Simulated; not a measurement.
Values are calculated unless marked as measured or tabulated.
Task: These are the eigenvalues of the occupied orbitals of an atom or ion with whole-number occupations (hartree). Level of theory: scalar-relativistic Kohn-Sham, SCAN, spin-polarised, spherical densities, finite nucleus; meta-GGA in the generalised Kohn-Sham scheme; Fermi nuclear charge, rms radius of each element as measured or else 0.836 A^(1/3) + 0.57 fm (a radial shooting solver on a logarithmic mesh with Libxc functionals).

orbital  eigenvalue
1s down   -5516.218
1s up     -5516.218
2s up     -1076.681
2s down   -1076.679
2p up     -856.9926
2p down   -856.9911
3s up     -281.4731
3s down   -281.4627
3p up     -221.7100
3p down   -221.6976
3d up     -177.8390
3d down   -177.8273
4s up     -76.48929
4s down   -76.48010
4p up     -57.01039
4p down   -57.00269
4d up     -40.21093
4d down   -40.20137
4f up     -23.49603
4f down   -23.48079
5s up     -18.13859
5s down   -18.08752
5p up     -11.87794
5p down   -11.81414
5d up      -6.04321
5d down    -5.97685
6s up      -2.76827
6s down    -2.73013
6p up      -1.31601
6p down    -1.27565
5f up      -0.71911
5f down    -0.66179
7s up      -0.28469
7s down    -0.24785
6d up      -0.18466
7p up      -0.08433

Which element is it, and in what charge state? The configuration may be excited. Open shells, if any, are filled with parallel spins first.

Result: Z = 102, nobelium, charge 0: No in [Rn] 5f12 6d1 7s2 7p1. The list shows which subshells hold electrons but not how many an open one holds; the 1s level, -5516.2 hartree, gives Z - s = 105.0 by -(Z - s)^2/2, which with screening and relativity narrows Z to a few neighbours, and the depths of the outer levels then fix element, charge and occupations together.

Run time: the run behind this took 1.2 s (wall time) on one thread (processor not recorded).
